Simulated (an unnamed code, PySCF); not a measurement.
Te(I)(OMe) (CH3IOTe), SMILES CO[Te]I.

Geometry optimised at B3LYP-D3(BJ)/def2-SVP. This is a generated structure with no PubChem entry under its InChIKey; it may be hypothetical. The def2 effective core potentials stand for the cores of I, Te; spin–orbit coupling is left out. One conformer was computed; it need not be the lowest.

Vertical ionisation energy (IE) and electron affinity (EA) in eV. Rows of orbital energies are one-electron estimates. Where ΔSCF, EOM or ADC give a negative EA the extra electron is unbound and the value depends on the basis.

| level | IE | EA |
|---|---|---|
| −ε(HOMO), −ε(LUMO), M06-2X/def2-TZVP (PySCF) | ___ | ___ |
| −ε(HOMO), −ε(LUMO), PBE/def2-TZVP (PySCF) | 5.24 | 3.52 |
| ΔSCF, CAM-B3LYP/def2-SVPD (unnamed code), final states of multiplicity 2 and 2 | 8.49 | 1.34 |
| ΔSCF, PBE/def2-SVPD (unnamed code), final states of multiplicity 2 and 2 | 8.04 | 1.20 |

Task: Some entries are withheld; supply them. (The exact figures need the calculation; the answer reports its results.)

Result: 
- −ε(HOMO), −ε(LUMO), M06-2X/def2-TZVP (PySCF), IE: 7.52
- −ε(HOMO), −ε(LUMO), M06-2X/def2-TZVP (PySCF), EA: 2.04

Task: What vertical singlet–triplet gap does ΔSCF give with CAM-B3LYP/def2-SVPD (unnamed code) and with PBE/def2-SVPD (unnamed code)? (Estimate from the structure and the level; the computed values follow.)

Result: 1.63 and 1.48 eV (triplet above singlet where positive).
